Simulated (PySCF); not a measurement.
Someone meant to run MP2/STO-3G (PySCF) on C8H9, doublet (typed; the unrestricted solution is spin-contaminated), geometry from GFN2-xTB.

The PySCF input:
```python
from pyscf import gto, scf, mp

mol = gto.M(
    atom='''
C    -5.42239454    0.07995352    0.07675463
C    -2.82043892    0.03891396    0.03925469
C    -1.45441906   -2.09137245   -0.87158311
C     1.13507974   -2.11401479   -0.89868592
C     2.53308932   -0.04878772   -0.03342523
C     5.35782354   -0.06123871   -0.07768133
C     1.22298929    2.06470598    0.86783767
C    -1.36224787    2.12628121    0.91107255
H    -6.51102861   -1.50273040   -0.58440230
H    -6.44140694    1.69586024    0.76777807
H    -2.50648097   -3.70556900   -1.54620001
H     2.12487227   -3.75875946   -1.60036705
H     6.08223586   -1.91957601   -0.57064829
H     6.11368850    0.48146026    1.75907337
H     6.05583314    1.29790385   -1.46180222
H     2.28986902    3.67270326    1.54093775
H    -2.34447086    3.77206144    1.61436689
''',
    basis='sto-3g',
    spin=1,
    verbose=5,
)

mf = scf.UHF(mol)
mf.kernel()

pt = mp.MP2(mf)
pt.kernel()
print('E(MP2) = %.10f' % pt.e_tot)
```

What the program printed (banner, timings and long lists left out):

```
multiplicity <S^2> = 1.2199046  2S+1 = 2.4247925
E1 = -758.7953381321802  E2 = 282.2834605461573  Ecoul = 324.78274319590827  Exc = -42.49928264975097
cycle= 49 E= -300.502801020211  delta_E= 0.000872  |g|= 0.0402  |ddm|= 0.063
  alpha mo_energy =
[-11.12960027 -11.10755677 -11.103995   -11.10198243 -11.06425669
 -11.05243368 -11.02599863 -10.94986678  -0.78540124  -0.75466221
  -0.73670858  -0.72751096  -0.6870656   -0.67651954  -0.65572296
  -0.56913686  -0.41390974  -0.32040064  -0.3110229   -0.30899188
  -0.29748268  -0.28683391  -0.2698403   -0.25355437  -0.19197041
  -0.17524795  -0.15728256  -0.15579696  -0.04382453   0.03010958
   0.05365238   0.10804399   0.12832057   0.14267999   0.14479651
   0.14515459   0.15078839   0.15715878   0.16097824   0.16886599
   0.1796453    0.18700244   0.18926842   0.19181055   0.19206674
   0.19917993   0.30173462   0.32790857   0.32941885]
  beta  mo_energy =
[-11.10952634 -11.10761097 -11.10363478 -11.10249395 -11.06375851
 -11.05173412 -11.01663771 -10.95348219  -0.74842493  -0.73863518
  -0.72205536  -0.7018447   -0.67747748  -0.63956974  -0.62352685
  -0.58652928  -0.31480018  -0.30805693  -0.30590835  -0.28459339
  -0.28076732  -0.27397878  -0.26524149  -0.20537474  -0.16382568
  -0.15865672  -0.15681441  -0.11853128   0.06498651   0.07375858
   0.10951906   0.14398349   0.1441104    0.14615307   0.14942329
   0.1582252    0.16194546   0.16668702   0.18467266   0.18827032
   0.18909715   0.1945599    0.19822196   0.21009789   0.22213407
   0.26009611   0.28265284   0.3197987    0.32264579]
multiplicity <S^2> = 1.2904726  2S+1 = 2.4823155
E1 = -758.9183601520886  E2 = 282.4029361478726  Ecoul = 324.9028825539806  Exc = -42.499946406107995
cycle= 50 E= -300.506347438405  delta_E= -0.00355  |g|= 0.042  |ddm|= 0.121
SCF not converged.
SCF energy = -300.506347438405 after 50 cycles  <S^2> = 1.2904726  2S+1 = 2.4823155

******** <class 'pyscf.mp.ump2.UMP2'> ********
nocc = (np.int64(29), np.int64(28)), nmo = (49, 49)
E1 = -758.9183601520886  E2 = 282.4029361478726  Ecoul = 324.9028825539806  Exc = -42.499946406107995
transform (ia|jb) incore
Init E(MP2) = -0.969430038787515
cycle = 1  E_corr(MP2) = -0.970543246937428  dE = -0.00111320815  norm(t2) = 0.0152843
cycle = 2  E_corr(MP2) = -0.970642192943183  dE = -9.89460058e-05  norm(t2) = 0.000496468
cycle = 3  E_corr(MP2) = -0.970642857994318  dE = -6.65051136e-07  norm(t2) = 2.03395e-05
cycle = 4  E_corr(MP2) = -0.970642935601317  dE = -7.76069982e-08  norm(t2) = 1.0394e-06
E(UMP2) = -301.476990374006  E_corr = -0.970642935601317
E(SCS-UMP2) = -301.576274993447  E_corr = -1.06992755504237
E_corr(same-spin) = -0.10943534732216
E_corr(oppo-spin) = -0.861207588279157
E(MP2) = -301.4769903740
```

**Question.** What went wrong, and how is it mended?

**Answer.** Coordinates in bohr were typed where the program reads ångström. The run doesn't converge: `SCF not converged.`. Mend: convert the coordinates to ångström or declare the unit.
```diff
     atom='''
-C    -5.42239454    0.07995352    0.07675463
-C    -2.82043892    0.03891396    0.03925469
-C    -1.45441906   -2.09137245   -0.87158311
-C     1.13507974   -2.11401479   -0.89868592
-C     2.53308932   -0.04878772   -0.03342523
-C     5.35782354   -0.06123871   -0.07768133
-C     1.22298929    2.06470598    0.86783767
-C    -1.36224787    2.12628121    0.91107255
-H    -6.51102861   -1.50273040   -0.58440230
-H    -6.44140694    1.69586024    0.76777807
-H    -2.50648097   -3.70556900   -1.54620001
-H     2.12487227   -3.75875946   -1.60036705
-H     6.08223586   -1.91957601   -0.57064829
-H     6.11368850    0.48146026    1.75907337
-H     6.05583314    1.29790385   -1.46180222
-H     2.28986902    3.67270326    1.54093775
-H    -2.34447086    3.77206144    1.61436689
+C    -2.86940762    0.04230958    0.04061680
+C    -1.49251200    0.02059238    0.02077269
+C    -0.76964542   -1.10670664   -0.46122192
+C     0.60065833   -1.11868845   -0.47556411
+C     1.34045314   -0.02581735   -0.01768787
+C     2.83523812   -0.03240613   -0.04110719
+C     0.64717806    1.09259535    0.45923992
+C    -0.72087053    1.12517956    0.48211883
+H    -3.44548796   -0.79521068   -0.30925238
+H    -3.40864576    0.89741059    0.40629066
+H    -1.32637261   -1.96090267   -0.81821381
+H     1.12443398   -1.98904985   -0.84687777
+H     3.21858061   -1.01579588   -0.30197407
+H     3.23522463    0.25477780    0.93086154
+H     3.20460889    0.68682114   -0.77355242
+H     1.21174650    1.94351087    0.81542914
+H    -1.24064055    1.99608895    0.85428617
 ''',
```
The mended run converges to -304.82139 Eh.
